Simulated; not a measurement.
Species: Mg10+. Configuration: 1s1 2s1 (not the ground configuration).

Calculated with a radial shooting solver on a logarithmic mesh with Libxc functionals: Dirac Kohn-Sham, LDA (Slater exchange, Perdew-Wang correlation), spin-unpolarised, spherical densities, finite nucleus; Fermi nuclear charge, rms radius 3.057 fm.

Energy parts (eV):
total: -2358.138
kinetic: 2364.315
electron-nucleus: -4816.397
Hartree: 189.533
exchange-correlation: -95.590

Orbitals (lengths in bohr, moments of r in powers of bohr; r(max) is where P^2 peaks):
| orbital | occ. | eigenvalue (eV) | <r^4> | <1/r> | r(max) |
|---|---|---|---|---|---|
| 1s1/2 | 1 | -1793.030 | 0.001158 | 11.92 | 0.08363 |
| 2s1/2 | 1 | -406.3784 | 0.1728 | 2.831 | 0.4555 |
| 2p1/2 | 0 | -394.5233 | 0.1104 | 2.807 | 0.3567 |
| 2p3/2 | 0 | -393.7677 | 0.1113 | 2.796 | 0.3577 |
| 3s1/2 | 0 | -169.7886 | 4.072 | 1.225 | 1.167 |

The highest occupied level is 2s1/2 at -406.38 eV. Summed over all electrons, <r^2> = 0.3452 bohr^2, which gives a Langevin (diamagnetic) susceptibility term of -0.273 x 10^-6 cm^3/mol. The density falls to 0.001 e/bohr^3 at r = 1.30 bohr.

Timing: the calculation behind this took 0.03 s on one thread (processor not recorded).
